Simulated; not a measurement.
Results of a calculation; reference values are marked as such.
Species: the rutherfordium anion Rf0.25-. Configuration: [Rn] 5f14 6d0.75 7s2 7p1.5 (fractional occupations, a model configuration).

Code: a radial shooting solver on a logarithmic mesh with Libxc functionals. Model: scalar-relativistic Kohn-Sham, r2SCAN, spin-unpolarised, spherical densities, finite nucleus; meta-GGA in the generalised Kohn-Sham scheme; Fermi nuclear charge, rms radius 5.95 fm (estimated from 0.836 A^(1/3) + 0.57 fm).

Energy parts (eV):
| part | energy |
|---|---|
| total | -1046701.22 |
| kinetic | 1309244.10 |
| electron-nucleus | -2721446.20 |
| Hartree | 381621.64 |
| exchange-correlation | -16120.76 |

Orbitals (lengths in bohr, moments of r in powers of bohr; <r^-3> diverges for s and p1/2):
orbital  occ.  eigenvalue (eV)  <r^-3>       <r^4>
1s          2        -157811.3       -   9.869e-08
2s          2        -31054.82       -  0.00001262
2p          6        -24466.84   81720  0.00001339
3s          2        -8157.687       -   0.0004442
3p          6        -6372.909   20870   0.0005949
3d         10        -5109.504    2027   0.0004709
4s          2        -2234.337       -    0.008461
4p          6        -1653.316    5852     0.01269
4d         10        -1169.398   530.7     0.01554
4f         14        -693.6272   123.2     0.01516
5s          2        -532.0976       -      0.1342
5p          6        -344.8381    1539      0.2324
5d         10        -175.4839   119.6      0.4333
5f         14         -20.5424   16.44       2.231
6s          2         -81.4020       -       3.063
6p          6         -36.8400   243.6       8.433
6d       0.75          -3.3084   7.117       131.2
7s          2          -6.6890       -       215.7
7p        1.5          -1.2881   15.08        1351

The highest occupied level is 7p at -1.288 eV. Summed over all electrons, <r^2> = 115.0 bohr^2, which gives a Langevin (diamagnetic) susceptibility term of -91.1 x 10^-6 cm^3/mol. The electron density at the nucleus is 1.95e+07 e/bohr^3 (large components only).

Time and hardware: the run behind this took 0.19 s on one thread (processor not recorded).
